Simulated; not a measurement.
The structure below was handed to an optimiser as a first guess. S3Si2, start arrangement: square pyramid, atoms in the order S-Si-S-S-Si.

```xyz
5

S      1.5221     0.0000    -0.3057
Si     0.0000     1.5221    -0.3057
S     -1.5221     0.0000    -0.3057
S      0.0000    -1.5221    -0.3057
Si     0.0000     0.0000     1.2227
```
Charge 0, spin multiplicity 1.

Level of theory: PBE-D3(BJ)/def2-TZVP, restricted.

After 9 energy evaluations the energy has fallen by 51.7 kcal/mol and the atoms rearrange to a network that is three-dimensional, 6 bonds (1 S with 2 neighbours, 2 S with 3 neighbours, 2 Si with 2 neighbours). Against the start: No longer counted as a bond: S4–Si5 (2.16 → 3.21 Å). Si2–Si5 (2.16 → 2.44 Å) stays within bonding distance, but is left out of the count at both start and end because it lies across a folded four-ring with two S bridges. The end point (C2v): minimum.

Final geometry:
```xyz
5

S      1.4526    -0.2279    -0.1366
Si     0.0000     1.6286    -0.4454
S     -1.4526    -0.2279    -0.1366
S      0.0000    -1.5482    -0.9277
Si     0.0000     0.3755     1.6461
```

Another start of this set ends 56.5 kcal/mol lower at this level (planar, 5 bonds (3 S with 2 neighbours, 2 Si with 2 neighbours); C2v). The multiplicity was held at 1; other spin states were not compared, and one may lie lower. Bonds are judged by distance (1.2 times the sum of covalent radii, 1.32 for bridging hydrogen, 1.5 where pieces are held stiffly; atoms across a four-ring of two O, N, S or halogen bridges, and doubly bridged s-block atoms, are not joined).
